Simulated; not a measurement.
Someone meant to run HF/6-31G on Mg (SMILES [Mg]), singlet.

The input:
Input:
```yaml
crystal:
  periodic: [true, true, true]
  atoms:
    - {symbol: Mg, position_ang: [0.00000000, 0.00000000, 0.00000000]}
basis:
  gaussian:
    orbitals: 6-31G
hamiltonian:
  xc: hf
```

It wrote (shortened):

```
Error: YAML parse error: error: line 2 column 3: crystal: missing field `lattice` (a structure is typed as `lattice` and `atoms`, a molecule's as `atoms` in Å alone, or read from a run's directory, `checkpoint`)
 --> <input>:2:3
  |
1 | crystal:
2 |   periodic: [true, true, true]
  |   ^ crystal: missing field `lattice` (a structure is typed as `lattice` and `atoms`, a molecule's as `atoms` in Å alone, or read from a run's directory, `checkpoint`)
3 |   atoms:
4 |     - {symbol: Mg, position_ang: [0.00000000, 0.00000000, 0.0000000…
  |
```

Task: Diagnose this run.

Result: periodic was left true beside a Gaussian basis. The program stops before any SCF cycle: `Error: YAML parse error: error: line 2 column 3: crystal: missing field 'lattice' (a structure is typed as 'lattice' and 'atoms', a molecule's as 'atoms' in Å alone, or read from a run's directory, 'checkpoint')`. Mend: periodic: [false, false, false].
```diff
 crystal:
-  periodic: [true, true, true]
+  periodic: [false, false, false]
   atoms:
```
The mended run converges to -199.59522 Eh.
